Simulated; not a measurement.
Ligand-field states of Co(NCS)2(THF)2 (C10H16CoN2O2S2) at its PBE-D4/def2-SVP geometry (relaxed as a doublet).

```csv
atom,x (Å),y (Å),z (Å)
Co1,0.724,0.773,0.356
N2,0.469,2.523,0.758
C3,0.006,3.578,1.101
S4,-0.640,4.993,1.523
N5,2.500,0.647,0.701
C6,3.663,0.340,0.703
S7,5.210,-0.112,0.724
O8,0.790,-0.982,-0.575
C9,0.806,-2.130,0.329
C10,1.511,-3.230,-0.454
C11,2.544,-2.433,-1.266
C12,1.757,-1.188,-1.660
H13,-0.245,-2.346,0.601
H14,1.375,-1.848,1.240
H15,1.971,-3.984,0.214
H16,0.798,-3.754,-1.124
H17,3.413,-2.150,-0.636
H18,2.923,-2.983,-2.148
H19,2.373,-0.275,-1.748
H20,1.166,-1.331,-2.590
O21,-1.244,0.497,0.354
C22,-1.903,0.955,-0.867
C23,-3.326,1.292,-0.437
C24,-3.110,1.830,0.986
C25,-2.031,0.898,1.526
H26,-1.818,0.138,-1.610
H27,-1.364,1.853,-1.238
H28,-3.798,2.029,-1.114
H29,-3.959,0.380,-0.426
H30,-2.735,2.874,0.964
H31,-4.028,1.807,1.603
H32,-1.347,1.374,2.252
H33,-2.449,-0.035,1.962
```

CASSCF(7,5) on the Co 3d shell in def2-SVP, averaged with equal weights over 10 quartets and 12 doublets, then SC-NEVPT2; no spin–orbit coupling. The space holds no ligand orbitals and no second d shell, so covalent complexes are described poorly.

Q: Estimate the states' energies above the lowest.

A: 
| state | CASSCF (cm⁻¹) | NEVPT2 (cm⁻¹) |
| --- | --- | --- |
| quartet 1 | 0 | 0 |
| quartet 2 | 7 | 167 |
| quartet 3 | 446 | 560 |
| quartet 4 | 696 | 552 |
| quartet 5 | 8086 | 8190 |
| quartet 6 | 8264 | 8558 |
| quartet 7 | 13864 | 15909 |
| quartet 8 | 23185 | 22767 |
| quartet 9 | 23216 | 22839 |
| quartet 10 | 34254 | 34157 |
| doublet 1 | 8184 | 4339 |
| doublet 2 | 10097 | 5684 |
| doublet 3 | 10142 | 5676 |
| doublet 4 | 16124 | 13023 |
| doublet 5 | 18147 | 17036 |
| doublet 6 | 19881 | 18307 |
| doublet 7 | 20055 | 18521 |
| doublet 8 | 21864 | 20505 |
| doublet 9 | 22114 | 21251 |
| doublet 10 | 22344 | 20812 |
| doublet 11 | 22379 | 20745 |
| doublet 12 | 23281 | 20572 |
The lowest NEVPT2 state is a quartet. It took 9.8 min on 2 threads of AMD EPYC 7R13 on a shared host and a share (18 GiB) of an NVIDIA H100 80GB HBM3, peak host memory 3.3 GiB.
